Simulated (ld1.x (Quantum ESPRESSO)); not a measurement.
# Scattering properties, TM potential for manganese

| Quantity | Value |
| --- | --- |
| Element | Mn (Z = 25) |
| Generator | ld1.x (Quantum ESPRESSO) 7.5 |
| Type | norm-conserving Troullier–Martins (Kleinman–Bylander form) |
| Functional | PBEsol |
| Relativity | scalar-relativistic |
| Frozen core | [Ne] |
| Valence charge | 15 |
| Reference configuration | 3s2 3p6 3d5 4s0 4p0 (charge +2) |
| Partial waves | 3s (bound): rc 1.25 bohr; 3p (bound): rc 1.45 bohr; 4f channel at -0.1 Ry: rc 1.10 bohr; 3d (bound): rc 0.85 bohr |
| Local potential | the d channel |
| Core correction | Bessel-smoothed model core, default radius (core density twice the valence density) |

The phase is arctan(r·u′/u) with u = r·R(r), unwrapped; energies in Ry, scanned from -10 to 5 Ry. A pole is an energy at which the radial function vanishes at the test radius. The pseudo phase is shifted by a multiple of π to meet the all-electron one at the reference energy, and phase errors are pseudo minus all-electron; the curves can meet again beyond the range given. Levels narrower than the energy grid can be missing from the lists of poles.

Task: For each channel, where are the poles, and over which energies does the pseudopotential scatter like the atom?

Result:

```json
{"channel": "s", "radius (bohr)": "1.61", "reference energy (Ry)": "-7.60", "poles, all-electron": "-7.08", "poles, pseudo": "-7.08, -3.98", "unbroken range about the reference energy with phases within 0.05 rad": "below -4.8", "phase error 1 Ry above the reference energy (rad)": "-0.004"}
{"channel": "p", "radius (bohr)": "1.61", "reference energy (Ry)": "-5.31", "poles, all-electron": "-4.59", "poles, pseudo": "-4.59", "unbroken range about the reference energy with phases within 0.05 rad": "below 1.8", "phase error 1 Ry above the reference energy (rad)": "-0.000"}
{"channel": "d", "radius (bohr)": "1.61", "reference energy (Ry)": "-1.78", "poles, all-electron": "-0.64", "poles, pseudo": "-0.64", "unbroken range about the reference energy with phases within 0.05 rad": "below 4.4", "phase error 1 Ry above the reference energy (rad)": "+0.001"}
{"channel": "f", "radius (bohr)": "1.61", "reference energy (Ry)": "-0.10", "poles, all-electron": "none", "poles, pseudo": "none", "unbroken range about the reference energy with phases within 0.05 rad": "the whole range", "phase error 1 Ry above the reference energy (rad)": "+0.000"}
```

Note: ghost state, extra bound levels that the all-electron valence spectrum of the same l lacks: s at -56.0 eV. A true bound ghost makes a file unfit for plane-wave use.

Phases in the p channel:

```tsv
E (Ry)	all-electron	pseudo
-10.00	1.317	1.317
-9.76	1.311	1.311
-9.52	1.304	1.304
-9.28	1.296	1.296
-9.04	1.287	1.287
-8.80	1.278	1.278
-8.56	1.267	1.266
-8.32	1.254	1.254
-8.08	1.239	1.239
-7.84	1.221	1.221
-7.60	1.200	1.199
-7.36	1.172	1.172
-7.12	1.136	1.136
-6.88	1.087	1.087
-6.64	1.015	1.014
-6.40	0.898	0.897
-6.16	0.684	0.683
-5.92	0.236	0.234
-5.68	-0.507	-0.507
-5.44	-1.054	-1.054
-5.20	-1.317	-1.317
-4.96	-1.454	-1.454
-4.72	-1.538	-1.538
-4.48	-1.594	-1.595
-4.24	-1.636	-1.636
-4.00	-1.668	-1.669
-3.76	-1.695	-1.696
-3.52	-1.718	-1.719
-3.28	-1.738	-1.739
-3.04	-1.757	-1.758
-2.80	-1.774	-1.776
-2.56	-1.791	-1.793
-2.32	-1.808	-1.809
-2.08	-1.825	-1.826
-1.84	-1.841	-1.843
-1.60	-1.859	-1.861
-1.36	-1.877	-1.880
-1.12	-1.897	-1.900
-0.88	-1.917	-1.921
-0.64	-1.940	-1.945
-0.40	-1.965	-1.970
-0.16	-1.992	-1.999
0.08	-2.023	-2.032
0.32	-2.058	-2.069
0.56	-2.098	-2.111
0.80	-2.145	-2.161
1.04	-2.200	-2.220
1.28	-2.264	-2.292
1.52	-2.342	-2.377
1.76	-2.437	-2.482
2.00	-2.552	-2.611
2.24	-2.690	-2.766
2.48	-2.854	-2.947
2.72	-3.041	-3.149
2.96	-3.241	-3.356
3.20	-3.439	-3.553
3.44	-3.621	-3.728
3.68	-3.780	-3.876
3.92	-3.913	-3.997
4.16	-4.024	-4.096
4.40	-4.114	-4.177
4.64	-4.189	-4.244
4.88	-4.251	-4.300
```

Run time: the calculation behind this took 2.2 s of wall time on one thread (processor not recorded).
